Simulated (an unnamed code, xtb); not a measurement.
# C2H8BeGe: which of two conformers lies lower

Structure I is `[BeH][CH2][GeH2][CH3]`, a singlet and structure II is `[BeH][CH2][GeH2][CH3]`, a singlet. Both are isolated molecules in the gas phase, relaxed with B3LYP/6-31G*.

I (Å):

```xyz
12

C    -1.2167   -0.1161   -0.3663
C     1.1194    1.3129    1.4424
Be   -1.5855   -1.0983   -1.6636
Ge    0.7268    0.1567   -0.1110
H    -1.6031   -0.5334    0.5749
H    -1.6634    0.8825   -0.4784
H     2.1998    1.4439    1.5549
H     0.7232    0.8630    2.3577
H     0.6587    2.2961    1.3074
H    -1.8678   -1.8840   -2.7010
H     1.3362    0.7978   -1.3904
H     1.4257   -1.2185    0.0884
```

II (Å):

```tsv
atom	x (Å)	y (Å)	z (Å)
C	0.2127	1.1636	0.6048
C	-0.8287	-1.7261	-0.5113
Be	0.4524	1.8528	-0.8954
Ge	0.4747	-0.7977	0.6464
H	0.6478	2.3875	-2.0994
H	0.9089	1.5877	1.3433
H	-0.8019	1.3544	0.9834
H	0.3321	-1.3334	2.1004
H	1.9154	-1.1426	0.1720
H	-0.7036	-1.4217	-1.5554
H	-1.8510	-1.4907	-0.1993
H	-0.6874	-2.8090	-0.4471
```

Problem. Estimate which is lower in electronic energy at CCSD(T)/def2-SVP + ΔMP2/def2-TZVPP, and by roughly how much.

Solution. Too close to call at this level: CCSD(T)/def2-SVP + ΔMP2/def2-TZVPP gives E(II) − E(I) = +0.92 kJ/mol.

How the difference moves with the method:

| level | geometry | E(II) − E(I) (kJ/mol) | departure from the last row (kJ/mol) | job, with rough time for the two |
| --- | --- | --- | --- | --- |
| B3LYP/6-31G* | B3LYP/6-31G* | +1.00 | +0.08 | optimisation, 42 s |
| HF/def2-SVP | B3LYP/6-31G* | +0.75 | −0.17 | part of the CCSD(T) run |
| MP2/def2-SVP | B3LYP/6-31G* | +0.77 | −0.15 | part of the CCSD(T) run |
| CCSD(T)/def2-SVP | B3LYP/6-31G* | +0.69 | −0.23 | single point |
| CCSD(T)/def2-SVP + ΔMP2/def2-TZVPP | B3LYP/6-31G* | +0.92 |  | single point, 39 s |

The largest departure from CCSD(T)/def2-SVP + ΔMP2/def2-TZVPP is that of CCSD(T)/def2-SVP, 0.23 kJ/mol. Levels run at GFN2-xTB geometries aren't shown. The last row adds to CCSD(T) the change of the MP2 difference between the two basis sets, here +0.23 kJ/mol.

With harmonic frequencies from B3LYP/6-31G* (ideal gas, rigid rotor, one conformer each, 298.15 K, 1 atm): on the last row, ΔE + ΔZPE = +0.88, ΔH = +0.82, ΔG = +0.87 kJ/mol.

The correlated steps freeze 11 core orbitals; the filled d shell of Ge is correlated; the last core shell of Be is correlated, in a basis made for valence electrons. Mirror images aren't counted in ΔG. Codes used: unnamed code; the last row on 2 threads of Arm Neoverse V1 on a shared host.
